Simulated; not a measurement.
The promethium ion Pm4+, 57 electrons, occupied as [Kr] 4d10 4f(5/2: 4, 7/2: 0) 5s2 5p(1/2: 1, 3/2: 4) (not the ground configuration). All-electron calculation, Dirac Kohn-Sham, PBE, spin-unpolarised, spherical densities, finite nucleus; Fermi nuclear charge, rms radius 4.962 fm. Program: a radial shooting solver on a logarithmic mesh with Libxc functionals.

Normalised radial functions P(r) = r R(r) (large component), r in bohr:

```
   r/bohr * 4d5/2 (the largest magnitude, 1.33, reaches the edge; | marks zero)
 0.002165                             *
 0.002501                             *
 0.002865                             *
 0.003283                             *
 0.003761                             *
 0.004343                             *
 0.004976                             *
 0.005701                             *
 0.006584                             *
 0.007543                             *
 0.008642                             *
 0.009981                             *
  0.01143                             *
   0.0131                             *
  0.01513                             *
  0.01733                             *
  0.01986                             *
  0.02293                             |*
  0.02628                             |*
   0.0301                             |*
  0.03477                             | *
  0.03983                             | *
  0.04563                             |  *
   0.0527                             |   *
  0.06038                             |     *
  0.06917                             |      *
  0.07925                             |        *
  0.09153                             |          *
   0.1049                             |            *
   0.1201                             |             *
   0.1387                             |              *
    0.159                             |              *
   0.1821                             |             *
   0.2103                             |           *
    0.241                             |      *
   0.2761                             | *
   0.3188                        *    |
   0.3653                 *           |
   0.4185          *                  |
   0.4833     *                       |
   0.5537  *                          |
   0.6344  *                          |
   0.7326    *                        |
   0.8394        *                    |
   0.9616            *                |
    1.111                 *           |
    1.272                     *       |
    1.458                        *    |
     1.67                          *  |
    1.929                            *|
     2.21                            *|
    2.532                             *
    2.924                             *
     3.35                             *
    3.838                             *
    4.432                             *
    5.078                             *
```

4d5/2: eigenvalue -166.61 eV, 1 radial node at r = 0.288 bohr, <r> = 0.689 bohr, 90 % of the charge inside 1.03 bohr.

The run behind this took 0.1 s of wall time on one thread (processor not recorded).
